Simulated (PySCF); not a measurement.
Molecule: SMILES C1C[Se]C1, C₃H₆Se.

Bonds (- single, = double, # triple, : aromatic): C1-C2, C2-Se3, Se3-C4, C4-C1. C1 carries H5, H6; C2 carries H7, H8; C4 carries H9, H10.

Frames of a GFN2-xTB Langevin trajectory at 200 K; GIAO PBE0/pcSseg-1 shieldings in PySCF, gas phase, non-relativistic; equivalent atoms averaged within each frame.

δ = σ(ref) − σ, references computed at the same level: $^{13}$C (σ = 186.93 ppm) and $^{1}$H (σ = 31.72 ppm) vs TMS; Me2Se for $^{77}$Se (σ = 1758.31 ppm). The references are static minima.

How do the shifts (ppm) fluctuate along the trajectory?

## Answers


| time (fs) | C1 | C2/C4 | Se3 | H7/H8/H9/H10 | H5/H6 |
| --- | --- | --- | --- | --- | --- |
| optimised geometry | 30.4 | 27.4 | 274 | 3.33 | 2.85 |
| 250 | 29.1 | 26.3 | 241 | 3.85 | 2.90 |
| 425 | 36.8 | 24.7 | 273 | 2.79 | 3.27 |
| 625 | 26.7 | 26.1 | 271 | 3.51 | 3.03 |
| 800 | 28.9 | 27.1 | 360 | 3.61 | 2.68 |
| 1000 | 33.6 | 34.4 | 339 | 3.01 | 2.88 |
| mean of frames | 31.0 | 27.7 | 297 | 3.35 | 2.95 |
| standard deviation | 4.1 | 3.8 | 50 | 0.44 | 0.21 |

5 frames give an uncertainty of the mean of about the standard deviation over 2.2 at best, since frames this close in time may not be independent; classical motion lacks zero-point vibration, and the reference would need the same averaging.

Run times: 6 timed runs behind this (PBE0/pcSseg-1 NMR shielding; inputs of 10 atoms) took 9.7 to 13 s of wall time each (median 12 s), on one thread of Arm Neoverse N1 (where recorded). Some hosts were shared with other jobs, which can slow a run.
